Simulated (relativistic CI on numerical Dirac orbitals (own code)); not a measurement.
**Electric-dipole transitions in Bk47+**

Method of calculation: Dirac-Coulomb-Breit CI, KLI orbitals optimised for each configuration, model QED, unscaled Slater integrals (own radial code, finite nucleus).

CI space (outside the closed core [Ar] 3d10): 4s²4p⁶4d¹⁰4f⁴, 4s²4p⁶4d¹⁰4f³5s, 4s²4p⁵4d¹⁰4f⁵, 4s²4p⁶4d¹⁰4f²5s², 4s4p⁶4d¹⁰4f⁵, 4s²4p⁶4d¹⁰4f²5s5p, 4s²4p⁶4d¹⁰4f³5d, 4s²4p⁶4d¹⁰4f²5p², 4s²4p⁶4d⁹4f³5s², 4s²4p⁶4d¹⁰4f³6s. Levels of other configurations are missing.

| λ vac (nm) | Lower | Upper | A (s⁻¹) | E lower (eV) | E upper (eV) |
| --- | --- | --- | --- | --- | --- |
| 2.3528 | 4s²4p⁶4d¹⁰4f⁴ ⁵I4 [1] | 4s²4p⁶4d¹⁰4f³5s ¹F°3 [177] | 4.80e+05 | 0.000 | 526.963 |
| 2.4189 | 4s²4p⁶4d¹⁰4f⁴ ⁵I4 [1] | 4s²4p⁶4d¹⁰4f³5s ³D°3 [154] | 4.13e+05 | 0.000 | 512.563 |
| 2.4196 | 4s²4p⁶4d¹⁰4f⁴ ³F2 [2] | 4s²4p⁶4d¹⁰4f³5s ³F°3 [168] | 4.81e+05 | 6.475 | 518.895 |
| 2.4220 | 4s²4p⁶4d¹⁰4f⁴ ⁵I4 [1] | 4s²4p⁶4d¹⁰4f³5s ³D°3 [153] | 4.08e+05 | 0.000 | 511.902 |
| 2.4364 | 4s²4p⁶4d¹⁰4f⁴ ⁵I5 [3] | 4s²4p⁶4d¹⁰4f³5s ¹G°4 [173] | 6.22e+05 | 15.282 | 524.174 |
| 2.4453 | 4s²4p⁶4d¹⁰4f⁴ ⁵I5 [3] | 4s²4p⁶4d¹⁰4f³5s ³F°4 [170] | 3.58e+05 | 15.282 | 522.311 |
| 2.4553 | 4s²4p⁶4d¹⁰4f⁴ ⁵I4 [4] | 4s²4p⁶4d¹⁰4f³5s ¹G°4 [173] | 2.07e+06 | 19.206 | 524.174 |
| 2.4600 | 4s²4p⁶4d¹⁰4f⁴ ⁵I4 [4] | 4s²4p⁶4d¹⁰4f³5s ³G°5 [172] | 4.27e+05 | 19.206 | 523.208 |
| 2.4797 | 4s²4p⁶4d¹⁰4f⁴ ⁵I5 [3] | 4s²4p⁶4d¹⁰4f³5s ³G°5 [162] | 4.42e+05 | 15.282 | 515.279 |
| 2.4813 | 4s²4p⁶4d¹⁰4f⁴ ⁵I4 [1] | 4s²4p⁶4d¹⁰4f³5s ³H°4 [139] | 1.22e+06 | 0.000 | 499.672 |
| 2.4867 | 4s²4p⁶4d¹⁰4f⁴ ⁵F1 [6] | 4s²4p⁶4d¹⁰4f³5s ³F°2 [169] | 2.57e+06 | 20.517 | 519.113 |
| 2.4877 | 4s²4p⁶4d¹⁰4f⁴ ⁵I5 [3] | 4s²4p⁶4d¹⁰4f³5s ³H°4 [157] | 4.34e+05 | 15.282 | 513.680 |
| 2.4920 | 4s²4p⁶4d¹⁰4f⁴ ⁵I5 [3] | 4s²4p⁶4d¹⁰4f³5s ⁵G°5 [155] | 6.57e+05 | 15.282 | 512.815 |
| 2.4945 | 4s²4p⁶4d¹⁰4f⁴ ⁵F1 [6] | 4s²4p⁶4d¹⁰4f³5s ³D°1 [167] | 4.50e+06 | 20.517 | 517.557 |
| 2.5034 | 4s²4p⁶4d¹⁰4f⁴ ³P0 [5] | 4s²4p⁶4d¹⁰4f³5s ³P°1 [160] | 1.40e+06 | 19.668 | 514.941 |
| 2.5099 | 4s²4p⁶4d¹⁰4f⁴ ⁵I5 [3] | 4s²4p⁶4d¹⁰4f³5s ¹H°5 [149] | 1.46e+06 | 15.282 | 509.269 |
| 2.5105 | 4s²4p⁶4d¹⁰4f⁴ ⁵I4 [1] | 4s²4p⁶4d¹⁰4f³5s ⁵G°3 [129] | 1.35e+06 | 0.000 | 493.871 |
| 2.5135 | 4s²4p⁶4d¹⁰4f⁴ ⁵I4 [1] | 4s²4p⁶4d¹⁰4f³5s ⁵G°4 [128] | 4.24e+05 | 0.000 | 493.276 |
| 2.5139 | 4s²4p⁶4d¹⁰4f⁴ ⁵I5 [3] | 4s²4p⁶4d¹⁰4f³5s ³F°4 [146] | 4.97e+06 | 15.282 | 508.478 |
| 2.5296 | 4s²4p⁶4d¹⁰4f⁴ ⁵F1 [6] | 4s²4p⁶4d¹⁰4f³5s ³S°1 [152] | 3.21e+06 | 20.517 | 510.645 |

Terms are leading LS components. Brackets give the number of a level in order of energy, since labels repeat. The list gives strong lines, with weight on those to low levels, without lines whose two gauges differ by over a factor of 2.5, among the lowest 200 of 2929 levels, so that lines to higher ones, which can be the strongest, are missing. Levels whose partners in the same complex of configurations lie outside the list can be far off, and so can their lines. Rates are taken at the computed energies, electric ones in the length gauge.

At this charge energies of transitions that change n are usually good to better than 1 %, and those within a shell (Δn = 0) to a few per cent.

LS names give the leading component of a level, which can be under half, so a name can repeat, a term be missing and a line seem to break the LS rules.

Run time: the calculation behind this took 2.5 s on one thread (processor not recorded).
